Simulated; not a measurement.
Relaxation path of [BClH]+ (intended: bonds B1–Cl2, B1–H3) (positions of B1 and Cl2 exchanged). Calculation: frozen-core CCSD(T)/def2-TZVP, restricted.

```xyz
3

B      1.3951     0.0448     0.0117
Cl    -0.1174    -0.0032    -0.0009
H     -1.2777    -0.0416    -0.0108
```
Charge +1, spin multiplicity 1.

Energy above the end point at the optimiser's evaluations (trial steps that it rejected included):

(evaluation, kcal/mol): (1, 82.05); (2, 43.42); (3, 22.23); (4, 13.78); (5, 12.65); (6, 8.43); (7, 5.30); (8, 1.78); (9, 0.57); (10, 0.01); (11, 0.00); (12, 0.00)

Distances along the way (Å):

```csv
evaluation,B1–H3,Cl2–H3
1,2.67,1.16
3,3.14,1.33
5,3.55,1.26
7,3.29,1.32
9,2.69,1.34
12,2.64,1.30
```

Outcome: it keeps the bonding that the shown geometry already has, which is not the intended one; minimum (Cs). The log notes that the restricted HF determinant, a minimum among restricted ones, is lowered by spin polarisation, as is common in HF with low-lying triplets, stretched bonds or diradicals. Another start of this set ends 74.3 kcal/mol lower at this level (the intended structure, bonds B1–Cl2, B1–H3; C∞v).
